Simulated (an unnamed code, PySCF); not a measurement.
Reaction R1 + R2 → P1, each structure at its B3LYP-D3(BJ)/def2-TZVP stationary point, reached from a drawn start (curvature not checked).
R1, H2O (SMILES O) (charge 0, multiplicity 1):
```csv
atom,x (Å),y (Å),z (Å)
O,0.0000,0.0000,0.3896
H,0.0000,0.7650,-0.1949
H,0.0000,-0.7650,-0.1949
```
P1, GeH8O2Sn (SMILES O.[GeH3][O][SnH3]) (charge 0, multiplicity 1, Z-matrix in Å and degrees):
```
O
Ge 1 1.7843
H 2 1.5367 1 105.85
H 2 1.5422 3 111.17 1 118.47
H 2 1.5425 3 111.13 4 122.75
Sn 1 2.0000 2 128.37 3 -177.90
H 6 1.7012 1 107.60 2 104.24
H 6 1.7025 7 115.43 1 -118.15
H 6 1.7193 7 111.65 8 -128.61
H 1 1.8647 2 135.20 3 -20.48
O 10 0.9749 1 145.81 2 -163.47
H 11 0.9621 10 105.68 1 -111.97
```
R2: GeH6OSn (SMILES [GeH3][O][SnH3]), charge 0, multiplicity 1.

P less R. No zero-point or thermal terms; no spin–orbit coupling. One arrangement of each flexible species, with no search for the lowest. No counterpoise correction.

Correlated levels freeze the cores. In cc and def2 sets filled d and f shells under p-block atoms count as core. CBS(a, b) extrapolates the correlation energy as X⁻³ and adds the Hartree–Fock energy of set b.

Codes used: unnamed code (Gaussian orbitals); PySCF for the D3/D4 terms. No computed number here is a measurement. Elements past Kr take the def2 small-core potentials, without spin–orbit coupling.

Task: What reaction energy does MP2/CBS(def2-TZVPPD, def2-QZVPPD) + ΔCCSD(T)/def2-TZVPPD give?

Result: -306 meV

Task: Predict the reaction energy from CAM-B3LYP-D4/def2-TZVPPD.

Result: -323 meV

Task: What reaction energy does CCSD(T)/def2-TZVPPD give?

Result: -314 meV

The unnamed code is a quantum-chemistry and plane-wave program.
